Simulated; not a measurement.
Two isomers of C7H14O: A = `CCC(C)(C)C(C)=O`, B = `CCCCCCC=O`.

Computed with an electronic-structure code on PBE0-D4/def2-TZVP structures; ΔE is electronic, products minus reactants. CCSD(T)/CBS is the MP2 limit (def2-TZVPP, def2-QZVPP) plus CCSD(T) − MP2 in def2-TZVPP, frozen cores. Functionals use def2-TZVPP. B3LYP here is the variant with VWN-RPA as its local correlation; programs differ in this. Each species was taken in one conformer, which may not be the lowest.

Task: Which is lower in electronic energy at CCSD(T)/CBS, and by how much? (Estimate.)

Result: The calculation gave: A, by 9.1 kcal/mol.

Task: Give E(B) − E(A) in kcal/mol with CCSD(T)/def2-SVP, B3LYP, PBE-D4, B2PLYP, BLYP-D4, B3LYP-D4, ωB97M-V. (An estimate is asked.)

Result: The calculation gave: CCSD(T)/def2-SVP 9.3, B3LYP 5.1, PBE-D4 8.3, B2PLYP 7.2, BLYP-D4 8.5, B3LYP-D4 8.2, ωB97M-V 9.3. None reverses the order clearly.

Largest T1 diagnostic: 0.012.

From BLYP to BHLYP (50 % exact exchange), in def2-TZVPP and without D4, E(B) − E(A) moves by +1.4 kcal/mol. Leaving LDA and LC-ωPBE aside and taking each functional with its dispersion term where it has one, the values, not all of them listed here, spread over 2.5 kcal/mol, from B2PLYP to B97M-V. LDA lies +4.7 kcal/mol from PBE without D4.

Wall times of runs on species here (22 atoms): BLYP-D4/def2-TZVPP single point (2 runs), 3.1 to 4.2 s each; CCSD(T)/def2-TZVPP single point (2 runs), 32 to 42 s each. They ran on one NVIDIA H100 GPU, with 2 threads of AMD EPYC 7R13. The hosts and some GPUs were shared, so the times are rough. The program was a development build.
